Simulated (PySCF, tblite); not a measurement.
Isomers of C4H7NS2Si. Calculated harmonic vibrations of the isolated species, GFN2-xTB (tblite), most abundant isotopes, no scaling. Errors from tens to a few hundred cm⁻¹ against measured bands are possible. Modes of hydrogen on silicon and sulfur can be 10 to 20 % off. One conformer each.

Electronic energies: PBE0/pcSseg-1 single points on the GFN2-xTB geometries (PySCF, gas phase).

```json
{"SMILES": "N#C[C@@H]1S[C@H]1CS[SiH3]", "electronic energy, lowest = 0 (kJ/mol)": "214.9"}
{"SMILES": "CSS/C=C/[SiH2]C#N", "electronic energy, lowest = 0 (kJ/mol)": "221.0"}
{"SMILES": "N#C[SiH]1SCCCS1", "electronic energy, lowest = 0 (kJ/mol)": "0.0"}
{"SMILES": "[SiH3]Nc1cscc1S", "electronic energy, lowest = 0 (kJ/mol)": "149.6"}
{"SMILES": "CSS/C=C\\[SiH2]C#N", "electronic energy, lowest = 0 (kJ/mol)": "227.0"}
```

How do GFN2-xTB zero-point energies change the relative energies?

| SMILES | ZPE (kJ/mol) | of it from modes above 1550 cm⁻¹ | electronic (kJ/mol) | with ZPE, lowest = 0 (kJ/mol) | lowest mode (cm⁻¹) | rings |
| --- | --- | --- | --- | --- | --- | --- |
| N#C[SiH]1SCCCS1 | 272.5 | 135.8 | 0.0 | 0.0 | 42 | 1 |
| [SiH3]Nc1cscc1S | 245.7 | 123.3 | 149.6 | 122.8 | 62 | 1 |
| N#C[C@@H]1S[C@H]1CS[SiH3] | 252.0 | 128.0 | 214.9 | 194.3 | 17 | 1 |
| CSS/C=C/[SiH2]C#N | 250.0 | 142.1 | 221.0 | 198.5 | 19i | 0 |
| CSS/C=C\[SiH2]C#N | 250.5 | 141.9 | 227.0 | 205.0 | 39 | 0 |

The zero-point energies span 26.8 kJ/mol, from `[SiH3]Nc1cscc1S` to `N#C[SiH]1SCCCS1`. Slightly imaginary modes are left out of the zero-point energy: `CSS/C=C/[SiH2]C#N` 18.5i cm⁻¹. The order is unchanged.

And how do the electronic energies of GFN2-xTB itself compare?

`N#C[SiH]1SCCCS1` 54.5; `[SiH3]Nc1cscc1S` 0.0; `N#C[C@@H]1S[C@H]1CS[SiH3]` 130.7; `CSS/C=C/[SiH2]C#N` 239.4; `CSS/C=C\[SiH2]C#N` 238.3 kJ/mol, lowest = 0. Against the energies above, taken from the same isomer `N#C[SiH]1SCCCS1`, the largest difference is 204.1 kJ/mol.

Wall times with 15 atoms in the input: PBE0/pcSseg-1 NMR shielding in PySCF (5 runs), 40 s to 2.3 min each. They ran on one thread of Arm Neoverse V1 or Intel Xeon at 2.5 GHz. The hosts were shared, so the times are rough.
